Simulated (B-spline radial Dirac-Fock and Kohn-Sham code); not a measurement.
## Scattering functions of La⁵⁶⁺

System: lanthanum as La⁵⁶⁺, 1s1.

Method: Dirac-Fock orbitals of the configuration average with a finite nucleus. Computed with a radial finite-basis atomic code. f₀ is the Fourier transform of the spherical electron density, S the Waller-Hartree incoherent function, and s = sin θ/λ.

| s (Å⁻¹) | f₀ | S |
| --- | --- | --- |
| 0 | 1.000 | 0.000 |
| 0.05 | 1.000 | 0.000 |
| 0.06 | 1.000 | 0.000 |
| 0.07 | 1.000 | 0.000 |
| 0.08 | 1.000 | 0.000 |
| 0.1 | 1.000 | 0.000 |
| 0.12 | 1.000 | 0.000 |
| 0.15 | 1.000 | 0.000 |
| 0.18 | 1.000 | 0.000 |
| 0.22 | 1.000 | 0.001 |
| 0.26 | 1.000 | 0.001 |
| 0.32 | 0.999 | 0.001 |
| 0.39 | 0.999 | 0.002 |
| 0.47 | 0.999 | 0.003 |
| 0.57 | 0.998 | 0.004 |
| 0.68 | 0.997 | 0.006 |
| 0.83 | 0.996 | 0.008 |
| 1 | 0.994 | 0.012 |
| 1.21 | 0.991 | 0.018 |
| 1.46 | 0.987 | 0.026 |
| 1.77 | 0.981 | 0.037 |
| 2.14 | 0.973 | 0.054 |
| 2.59 | 0.960 | 0.078 |

f₀ starts at the number of electrons, 1. The sum of ⟨r²⟩ over the electrons is 0.0008284 bohr².
